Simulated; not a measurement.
Geometry optimisation, RKS revPBE-D4/def2-SVP.

The input (input.yaml):

```yaml
crystal:
  periodic: [false, false, false]
  atoms:
    - { symbol: B, position_ang: [-0.021042, 0.11503, 0.180725] }
    - { symbol: C, position_ang: [-0.038567, 0.179994, 1.772766] }
    - { symbol: H, position_ang: [-0.978453, -0.215332, 2.215284] }
    - { symbol: H, position_ang: [0.827993, -0.343185, 2.223496] }
    - { symbol: H, position_ang: [0.040702, 1.242631, 2.091412] }
    - { symbol: Cl, position_ang: [1.509845, 0.375745, -0.716238] }
    - { symbol: "N", position_ang: [-1.221226, 0.07268, -0.574698] }
    - { symbol: H, position_ang: [-2.143408, 0.099438, -0.141284] }
    - { symbol: H, position_ang: [-1.236104, 0.207571, -1.58515] }
    - { symbol: O, position_ang: [-0.087175, -2.492667, 0.399745] }
    - { symbol: H, position_ang: [-0.778707, -2.030858, -0.113465] }
    - { symbol: H, position_ang: [-0.19886, -2.077448, 1.289105] }
basis:
  gaussian: { orbitals: def2-SVP }
hamiltonian:
  xc: revpbe
  dispersion: d4
relax:
  f_tol: 0.03
  max_steps: 50
output:
  orbitals: {}
```

Launched with:

```bash
$ dft run input.yaml --threads 4 --pin off --max-ram 5120MiB --backend cpu --events-out ev --progress --plain --runs-dir out
```

Question: Where does it end, and by what steps?

Answer: It converged. After 12 steps the energy has fallen by 0.093 eV; H12 moved furthest, 0.64 Å.

```
step  energy less start (eV)  largest force component (eV/Å)  accepted
   0                  0.0000                           0.572       yes
   1                 -0.0561                           0.390       yes
   2                 -0.0618                           0.867       yes
   3                 -0.0588                           1.109        no
   4                 -0.0816                           0.204       yes
   5                 -0.0733                           0.463        no
   6                 -0.0874                           0.099       yes
   7                 -0.0896                           0.142       yes
   8                 -0.0906                           0.076       yes
   9                 -0.0917                           0.073       yes
  10                 -0.0922                           0.053       yes
  11                 -0.0926                           0.035       yes
  12                 -0.0927                           0.029       yes
```

```xyz
12
Properties=species:S:1:pos:R:3
B -0.036 0.276 0.224
C -0.034 0.369 1.799
H -1.012 0.116 2.260
H 0.744 -0.293 2.231
H 0.230 1.403 2.111
Cl 1.483 0.531 -0.692
N -1.214 0.042 -0.528
H -2.138 0.016 -0.096
H -1.231 0.084 -1.548
O -0.091 -2.718 0.258
H -0.627 -2.012 -0.160
H -0.397 -2.680 1.183
```

Whether the end is a true minimum wasn't checked by a vibrational analysis.

Run time: 19 s on 4 threads of Arm Neoverse V1, on a shared host, peak memory 0.18 GiB.
